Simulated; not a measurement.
Harmonic frequencies (cm⁻¹) at PBE0-D4/def2-TZVP from the program: 58, 91, 130, 223, 393, 398, 471, 576, 633, 658, 698, 721, 726, 796, 1040, 1121, 1140, 1479, 1947, 1952, 1962, 2138, 3065, 3148.

**Question.** Which molecule is it?
A. `O=[CH][SnH2][GeH3]`
B. `[SnH3][GeH]1[CH2][O]1`
C. `[NH2][InH][CH2][SeH]`
D. `[CH3][GeH]1[CH2][NH]1`

**Answer.** B.

Wall times of runs on species here: PBE0-D4/def2-TZVP vibrational analysis (4 runs), 77 s to 3.3 min each. They ran on 4 threads of various Arm Neoverse and Intel Xeon processors. Shared hosts; development build.
